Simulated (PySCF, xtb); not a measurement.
C₄H₆BF, SMILES FB1C=CCC1.

Geometry optimised at TPSSh-D3(BJ)/def2-SVP. The structure was generated by enumeration, and PubChem lists no compound with its InChIKey, so it may never have been made. One conformer was computed; it need not be the lowest.

These are IEF-PCM-PBE0/def2-SVP (PySCF 2.14.0) values and carry that method's errors.

The values are the electrostatic part of the solvation free energy, E(continuum) − E(gas) at the gas-phase geometry, in a cavity of scaled van der Waals radii (PySCF's table); cavitation and dispersion terms are not included. In vacuum the orbital gap is 6.89 eV. The dipole moment in vacuum is 2.08 D.

| solvent | ε | ΔG(elec) (kcal/mol) | dipole (D) | gap (eV) |
|---|---|---|---|---|
| water | 78.36 | -2.2 | 2.67 | 6.87 |
| acetone | 20.49 | -2.1 | 2.63 | 6.88 |
| dimethylsulfoxide | 46.83 | -2.2 | 2.66 | 6.87 |

For comparison, GFN2-xTB/ALPB(water) (xtb, at the GFN2-xTB geometry, all terms of that model) gives -1.6 kcal/mol.
